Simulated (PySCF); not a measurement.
C3H7O (SMILES CC(C)=[OH+]), charge +1, singlet, geometry from GFN2-xTB. Base run: B3LYP/cc-pVDZ run with PySCF.

PySCF was given this input:
```python
from pyscf import gto, scf, dft

mol = gto.Mole()
mol.atom = '''
    C     1.26954243   -0.51583496    0.42347639
    C     0.00914533    0.05602927   -0.04131588
    C    -1.26760724   -0.54379591    0.33688306
    O     0.08605670    1.08994692   -0.77297584
    H     1.18030343   -0.95387353    1.41596058
    H     1.54213088   -1.33867750   -0.24775418
    H     2.07947599    0.21060167    0.37675653
    H    -2.08929776   -0.25830725   -0.31950050
    H    -1.52117278   -0.20226655    1.34780334
    H    -1.19873495   -1.62886268    0.40901627
    H    -0.74764167    1.47342013   -1.11273667
'''
mol.basis = 'cc-pvdz'
mol.charge = 1
mol.verbose = 3
mol.build()

mf = dft.RKS(mol)
mf.xc = 'b3lyp'
mf.kernel()
```

Each row names what was changed in the base input (with any setting that the change needs).

| change | ΔE vs base (µEh) | fitting functions |
|---|---|---|
| base | 0.0 | - |
| auxbasis = even-tempered beta=1.6 | 1.7 | 942 |
| auxbasis = autoaux | -2.6 | 619 |
| exchange = seminumerical (SGX) (with mf = sgx.sgx_fit(mf, auxbasis='def2-universal-jfit'); with mf.with_df.dfj = True) | -208 | 273 |
| auxbasis = cc-pvtz-ri | -280 | 534 |
| auxbasis = def2-svp-ri | -9163 | 290 |
| auxbasis = even-tempered beta=3.0 | -386 | 436 |
| auxbasis = cc-pvdz-jkfit | -50.3 | 441 |
| auxbasis = def2-tzvp-ri | -190 | 409 |
| auxbasis = cc-pvqz-jkfit | -23.7 | 781 |

A fitting set is made for a task (jfit for Coulomb, jkfit for Coulomb and exchange, ri for correlation) and for a family of orbital bases.
